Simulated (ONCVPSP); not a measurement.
**How hard is this indium ONCV potential?**

ONCVPSP 4.0.1 input, shortened (lines: element, Z, core and valence counts, functional; n l f; lmax; l rc ep ncon nbas qcut; lloc lpopt rc5 dvloc0; l nproj debl; icmod fcfact rcfact), LDA (Perdew-Wang 92), scalar-relativistic:

```
  In 49.00    9    2  -001012      upf
    1    0    2.00
    2    0    2.00
    2    1    6.00
    3    0    2.00
    3    1    6.00
    3    2   10.00
    4    0    2.00
    4    1    6.00
    4    2   10.00
    5    0    2.00
    5    1    1.00
    1
    0    1.75    0.00    3    8    3.30
    1    2.10    0.00    4    7    3.90
    4    5    1.15    0.00
    0    2    3.40
    1    2    1.30
    3    4.25    1.25
```

Problem. For each optimised wave give the share of its norm inside rc, the residual kinetic energy above qcut (Ha) and the cutoffs (Ha) for errors of 10, 1, 0.1 and 0.01 mHa per electron.

Solution.

```
         wave  norm inside rc  residual KE  10 mHa  1 mHa  0.1 mHa     0.01 mHa
           5s           0.172      7.8e-04     3.5    5.3     17.5         69.3
s projector 2           0.108      8.9e-02    11.4   59.9    112.2  not reached
           5p           0.122      1.3e-04     1.0    4.1     14.4         32.6
p projector 2           0.235      2.1e-02    12.2   41.2     48.1         64.1
```

The occupied waves need 5.3 Ha and 18 Ha for 1 and 0.1 mHa. The cutoffs count occupied waves only; projector 2 of the s channel, the hardest unoccupied one, needs 60 Ha at the loose tolerance. Note: ghosts flagged at negative energy: s at -96.2 eV; GHOST(+) flagged for p at 6.0 eV. A true bound ghost makes a file unfit for plane-wave use. 1 of 4 tests not solved or not reliable.

The ONCVPSP run behind this took 3.7 s on one thread (processor not recorded).
